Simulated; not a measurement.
Reaction (substitution at a C–C bond): `C=CCCCCCC` + `[OH][AlH2]` → `C=C[O][AlH2]` + `CCCCCC`

Isolated molecules relaxed with PBE0-D4/def2-TZVP; ΔE leaves out vibrations. CCSD(T)/CBS is the MP2 limit (def2-TZVPP, def2-QZVPP) plus CCSD(T) − MP2 in def2-TZVPP, frozen cores. This one scheme is used for every species. DFT in def2-TZVPP. One conformer a species, not always the lowest.

`C=CCCCCCC`:

```xyz
24

C    -2.895   -2.370    0.816
C    -1.896   -1.505    0.711
C    -0.456   -1.834    0.925
C     0.398   -1.710   -0.340
C     0.390   -0.337   -1.000
C     0.888    0.792   -0.112
C     0.964    2.128   -0.832
C     1.455    3.256    0.059
H    -3.924   -2.077    0.643
H    -2.717   -3.408    1.084
H    -2.125   -0.475    0.443
H    -0.048   -1.175    1.700
H    -0.375   -2.855    1.311
H     0.054   -2.455   -1.065
H     1.430   -1.978   -0.085
H     1.014   -0.382   -1.899
H    -0.621   -0.101   -1.354
H     1.881    0.534    0.281
H     0.237    0.898    0.764
H     1.623    2.031   -1.702
H    -0.026    2.378   -1.231
H     1.501    4.205   -0.481
H     0.793    3.395    0.919
H     2.456    3.045    0.446
```

`[OH][AlH2]`:

Cartesian coordinates in Å:
```
O -0.092 0.198 -1.197
Al 0.145 -0.252 0.421
H -0.569 0.983 -1.460
H -0.440 0.655 1.581
H 0.957 -1.583 0.655
```

`C=C[O][AlH2]`:

```xyz
9

C     1.152    1.559    0.049
C     0.105    0.750   -0.039
O     0.193   -0.588    0.063
Al   -0.931   -1.862    0.002
H     1.014    2.627   -0.041
H     2.151    1.171    0.211
H    -0.898    1.148   -0.202
H    -0.331   -3.306    0.177
H    -2.454   -1.501   -0.220
```

`CCCCCC`:

```xyz
20

C    -1.117    0.050   -2.139
C    -1.152   -0.712   -0.824
C     0.223   -1.127   -0.312
C     1.189    0.024   -0.047
C     0.691    1.072    0.941
C     0.388    0.520    2.325
H    -0.594    1.004   -2.041
H    -2.126    0.265   -2.499
H    -0.604   -0.528   -2.913
H    -1.763   -1.613   -0.945
H    -1.663   -0.108   -0.066
H     0.682   -1.803   -1.043
H     0.098   -1.716    0.602
H     1.436    0.518   -0.993
H     2.132   -0.394    0.325
H    -0.202    1.564    0.541
H     1.450    1.857    1.025
H     0.101    1.317    3.015
H    -0.431   -0.203    2.303
H     1.262    0.014    2.746
```

```
       species  r2SCAN-D4 energy (Eh)
   `C=CCCCCCC`             -314.38568
  `[OH][AlH2]`             -319.47011
`C=C[O][AlH2]`             -396.83494
      `CCCCCC`             -237.01132
```

(1) Work out ΔE.

Largest T1 diagnostic among the species: 0.013.

## Answers

(1) ΔE = (-396.83494) + (-237.01132) − (-314.38568) − (-319.47011) = 0.00953 Eh = +25.0 kJ/mol. CCSD(T)/CBS gives +37.6 kJ/mol.

In def2-TZVPP, CCSD(T) changes the Hartree–Fock value by +9.4 kJ/mol (the triples alone add +0.4 kJ/mol) and MP2 changes it by +14.4 kJ/mol. From PBE to PBE0 (25 % exact exchange), in def2-TZVPP and without D4, ΔE moves by +3.1 kJ/mol.

Wall times of runs on species here (5 to 24 atoms): PBE0-D4/def2-TZVPP single point (4 runs), 0.7 to 4.1 s each on 2 to 4 threads, plus one NVIDIA H100 GPU for 2 of the runs; r2SCAN-D4/def2-TZVPP single point (4 runs), 1.3 to 5.5 s each on 2 to 4 threads, plus one NVIDIA H100 GPU for 2 of the runs; MP2/def2-QZVPP single point (3 runs), 4.8 to 22 s each on 2 to 4 threads, plus one NVIDIA H100 GPU for 2 of the runs; CCSD(T)/def2-TZVPP single point (4 runs), 2.9 to 73 s each on 2 to 4 threads, plus one NVIDIA H100 GPU for 2 of the runs; CCSD(T)/def2-QZVPP single point, 30 s on 2 threads; PBE0-D4/def2-TZVP vibrational analysis (2 runs), 22 s to 2.1 min each on 2 threads. They ran on AMD EPYC 7R13 or Arm Neoverse V1 (where recorded). Some hosts and some GPUs were shared with other jobs. The program was a development build.
